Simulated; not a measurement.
Results of a calculation; reference values are marked as such.
The tantalum ion Ta4+, configuration [Kr] 4d10 4f14 5p6 5d3 (not the ground configuration).

Level of theory: scalar-relativistic Kohn-Sham, SCAN, spin-polarised, spherical densities, finite nucleus; open shells are filled with parallel spins first (spin-orbit coupling, left out, can overturn this in heavy ions); meta-GGA in the generalised Kohn-Sham scheme; Fermi nuclear charge, rms radius 5.3507 fm (a radial shooting solver on a logarithmic mesh with Libxc functionals).

Energy parts (eV):
total: -424390.29
kinetic: 466149.71
electron-nucleus: -1044538.07
Hartree: 162559.54
exchange-correlation: -8561.48

Orbitals (lengths in bohr, moments of r in powers of bohr; <r^-3> diverges for s and p1/2):
orbital,occ.,eigenvalue (eV),<r^-3>,<r^4>
1s up,1,-67488.55,-,6.212e-07
1s down,1,-67488.55,-,6.212e-07
2s up,1,-11664.18,-,0.00009379
2s down,1,-11664.05,-,0.00009379
2p up,3,-10225.21,18750,0.00007332
2p down,3,-10225.08,18750,0.00007332
3s up,1,-2722.952,-,0.003451
3s down,1,-2722.921,-,0.003451
3p up,3,-2292.164,4165,0.003710
3p down,3,-2292.118,4165,0.003709
3d up,5,-1788.780,536.8,0.002885
3d down,5,-1788.666,536.8,0.002885
4s up,1,-601.7300,-,0.08180
4s down,1,-601.5045,-,0.08179
4p up,3,-459.8092,956.1,0.1089
4p down,3,-459.5987,955.7,0.1088
4d up,5,-277.4465,105.5,0.1624
4d down,5,-277.1769,105.5,0.1617
5p up,3,-87.7643,146.0,4.449
5p down,3,-85.7051,149.5,4.284
4f up,7,-76.3402,17.50,0.5607
4f down,7,-75.7779,17.66,0.5294
5d up,3,-45.7930,9.928,15.27

The highest occupied level is 5d up at -45.793 eV. The spin density at the nucleus is 2.255 e/bohr^3 (1s -0.203, 2s -0.379, 3s 0.357, 4s 2.479). The density falls to 0.001 e/bohr^3 at r = 3.23 bohr. The electron density at the nucleus is 1.393e+06 e/bohr^3 (large components only). Spin moment in Bohr magnetons: 3.

Empty levels of this run are not shown, since the potential may be unsettled where no density lies.

Cost: the run behind this took 0.24 s of wall time on one thread (processor not recorded).
